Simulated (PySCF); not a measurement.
Structure problem from calculated spectra and properties.

Formula: C5H13BO.

- Polarisability: 82.1 au [B3LYP/def2-SVPD]
- Triplet: lowest triplet excitation (Tamm–Dancoff): 6.33 eV [TDA B3LYP/def2-SVPD]
- Dipole: 1.42 D [B3LYP/def2-SVPD]
- Couplings: largest of the computed one-bond spin–spin couplings (means over like bonds): 13C–1H +143.1, 13C–1H +133.0 (×6), 13C–1H +123.7 (×6), 13C–11B +60.2 (×2), 13C–13C +41.5 (×2), 17O–13C +19.2, 17O–11B -3.6 Hz [B3LYP/pcJ-1, spin–dipole term left out for some pairs]
- UV, strongest line: among the 10 lowest singlet transitions: S5 at 8.11 eV (153 nm, f = 0.154) [TDDFT B3LYP/def2-SVPD]
- XPS: B1s 195.8, C1s 289.9 (×2), C1s 290.6 (×2), C1s 292.1, O1s 538.0 eV [ΔSCF SCAN, pcX-2 on the ionised atom, pcseg-1 elsewhere, spin-free X2C]
- Rotational structure: rotational constants A, B, C: 3.982, 1.501, 1.362 GHz [PBE0-D3(BJ)/def2-SVP]
- UV, first state: lowest singlet excitation: 6.76 eV (183 nm, f = 0.000) [TDDFT B3LYP/def2-SVPD]
- 13C NMR: chemical shifts (computed TMS as zero) by class: 70.0 (1 C), 26.5 (2 C), 5.5 (2 C) ppm [GIAO B3LYP/pcSseg-1]

The electronic properties come from PySCF, for the isolated species, density fitting. Levels stand in brackets. The structure is a single PBE0-D3(BJ)/def2-SVP conformer in the gas phase; no vibrational or solvent corrections. NMR classes are plain means over equivalent atoms (diastereotopic ones count apart unless rotation or inversion swaps them), as if these changed places fast.

Q: What is the compound? Reason from the data.

A: 5 carbons fall into 3 classes; from least to most shielded: carbon bonded to 2 C, O and H (70.0 ppm), carbon bonded to C and 3 H (26.5 ppm, 2 C), carbon bonded to B and 3 H (5.5 ppm, 2 C, up to 7.7 ppm apart in this geometry). The couplings run between: +143.1 Hz, carbon bonded to 2 C, O and H and its hydrogen; +133.0 Hz, carbon bonded to C and 3 H and its hydrogen (with 5 like pairs); +123.7 Hz, carbon bonded to B and 3 H and its hydrogen (with 5 like pairs); +60.2 Hz, carbon bonded to B and 3 H and boron bonded to 2 C and O (with 1 like pair); +41.5 Hz, carbon bonded to 2 C, O and H and carbon bonded to C and 3 H (with 1 like pair); +19.2 Hz, oxygen bonded to B and C and carbon bonded to 2 C, O and H; -3.6 Hz, oxygen bonded to B and C and boron bonded to 2 C and O. The core levels belong to: B1s 195.8 eV, boron bonded to 2 C and O; C1s 289.9 eV, carbon bonded to B and 3 H; C1s 290.6 eV, carbon bonded to C and 3 H; C1s 292.1 eV, carbon bonded to 2 C, O and H; O1s 538.0 eV, oxygen bonded to B and C. One atom of each topological class was ionised and stands for its class. The optimised geometry has point group C1 and is an asymmetric top. Structure: BMe2(OiPr), `CB(C)OC(C)C`. Computed isomers that give other values at the same levels: `CCB(CC)OC` (core binding energies: B1s 195.7, C1s 289.9 (×2), C1s 290.4 (×2), C1s 292.3, O1s 538.3 eV). The assignments are read from this structure; whether some other isomer fits the data as well wasn't checked.

Timing: 6 timed runs behind this (inputs of 20 atoms) took 30 s to 3.6 min of wall time each (median 87 s), on one thread of Arm Neoverse V1. Among them: B3LYP/pcSseg-1 NMR shielding, 30 s; TDDFT B3LYP/def2-SVPD, 98 s; PBE0-D3(BJ)/def2-SVP geometry optimisation, 1.7 min; B3LYP/pcJ-1 indirect spin-spin coupling, 3.6 min. This isn't a like-for-like benchmark. The hosts were shared with other jobs.
